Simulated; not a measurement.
Q: The protactinium ion Pa83+, 8 electrons, occupied as [He] 2s2 2p4. Calculated with a radial shooting solver on a logarithmic mesh with Libxc functionals: Dirac Kohn-Sham, relativistic LDA (MacDonald-Vosko exchange, VWN5 correlation), spin-unpolarised, spherical densities, finite nucleus; open shells fill j = l - 1/2 first; Fermi nuclear charge, rms radius 5.6995 fm. Some entries of the table are withheld. Estimate them.

orbital,occ.,eigenvalue (hartree),<1/r> (bohr^-1)
1s1/2,2,-4460.273,119.6
2s1/2,2,(1),(2)
2p1/2,2,(3),(4)
2p3/2,2,(5),(6)

A: 
(1) 2s1/2 eigenvalue (hartree): -1085.986
(2) 2s1/2 <1/r> (bohr^-1): 30.90
(3) 2p1/2 eigenvalue (hartree): -1067.981
(4) 2p1/2 <1/r> (bohr^-1): 30.77
(5) 2p3/2 eigenvalue (hartree): -929.3821
(6) 2p3/2 <1/r> (bohr^-1): 23.01

The run behind this needed 0.03 s of wall time on one thread (processor not recorded).
